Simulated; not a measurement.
Results of a calculation; reference values are marked as such.
Code: a radial shooting solver on a logarithmic mesh with Libxc functionals. Model: scalar-relativistic Kohn-Sham, LB94 model potential, spin-polarised, spherical densities, finite nucleus; open shells are filled with parallel spins first (spin-orbit coupling, left out, can overturn this in heavy ions); Fermi nuclear charge, rms radius of each element as measured or else 0.836 A^(1/3) + 0.57 fm. Response by self-consistent Sternheimer equations with the Hartree and adiabatic LDA kernel, the relativistic mass of each level held fixed and spin-orbit coupling left out. For heavy and open-shell atoms this level of theory can miss by tens of per cent. Rank Yb2+, Sg, Br+, Er3+, Pa2+, La, Ca3+, Am, Tl2+, Rb+ (NIST ground configurations) by static dipole polarisability, largest first.

Answer. La 151.0, Am 102.9, Sg 50.82, Pa2+ 19.75, Br+ 12.18, Tl2+ 10.82, Rb+ 9.321, Yb2+ 6.750, Er3+ 4.821, Ca3+ 2.580 bohr^3.

Cost: 10 timed runs behind this needed 0.93 to 4.6 s of wall time each (median 2.9 s), on one thread (processor not recorded).
